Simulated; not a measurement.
ZrMeF3 (CH3F3Zr), relaxed as a singlet with RKS PBE0-D4/def2-SVP, starting from the GFN2-xTB geometry. Force threshold 0.02 eV/Å.

In the def2 sets Zr takes a core potential; there is no spin–orbit coupling.

Start:

Cartesian coordinates in Å:
```
Zr -0.570 -0.341 0.860
C 0.587 0.352 -0.885
H 0.700 -0.461 -1.626
H 1.595 0.683 -0.578
H 0.079 1.201 -1.378
F -0.557 1.125 1.999
F 0.398 -1.805 1.466
F -2.232 -0.753 0.141
```

(1) Estimate the energy that the relaxation releases and the steps that it takes.

(2) Does the start keep its bonding and symmetry?

(3) Predict the relaxed structure.

## Answers

(1) 0.11 eV, in 4 steps; 7 s on 4 threads of Arm Neoverse V2 on a shared host. No frequencies were taken in this run, so the end may be a saddle point.

(2) By distances, no bond broke or formed. The bond that changes most is Zr1–F6, from 1.86 to 1.90 Å (atoms count from 1). Point group C3 at the start, C3 at the end, both within 0.05 Å.

(3) 
```xyz
8

Zr   -0.5518   -0.3308    0.8321
C     0.6022    0.3611   -0.9082
H     0.7089   -0.4416   -1.6596
H     1.6168    0.6818   -0.6113
H     0.1077    1.2185   -1.3987
F    -0.5912    1.1269    2.0508
F     0.3842   -1.8346    1.5205
F    -2.2769   -0.7813    0.1746
```
Bond lengths: 3 × F–Zr 1.90 Å; 1 × C–Zr 2.20 Å; 3 × C–H 1.10 Å.
